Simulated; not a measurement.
Kinetic energies: the exact non-interacting value of the Kohn-Sham orbitals and orbital-free approximations, in hartree. Species: Ac2+ [Rn] 7s1; Rn3+ [Hg] 6p3; Ca2+ [Ar]; Mn [Ar] 3d5 4s2; Cn [Rn] 5f14 6d10 7s2. Method: non-relativistic Kohn-Sham, exchange-only LDA, spin-polarised, spherical densities, point nucleus; computed with a radial shooting solver on a logarithmic mesh with Libxc functionals. Every spin shell is full or empty, so the densities are truly spherical. Functionals are evaluated on that one density, not self-consistently.

functional       Ac2+     Rn3+     Ca2+       Mn       Cn
exact         23706.6  21850.3  673.550  1146.58  40918.2
Thomas-Fermi    22652    20868   626.76   1070.5    39227
TF + vW/9       23552    21706   669.15   1137.5    40663
TF + vW/5       24271    22377   703.06   1191.2    41812
LC94            23715    21858   674.07   1146.2    40934
APBEK           23720    21863   674.85   1147.4    40939
Pearson         23518    21674   664.05   1131.1    40615
LKT             27330    25234   861.59   1437.4    46655
PG1             26528    24486   824.60   1378.3    45375

Time and hardware: 5 timed runs behind this took 0.27 to 0.74 s of wall time each (median 0.61 s), on one thread (processor not recorded).
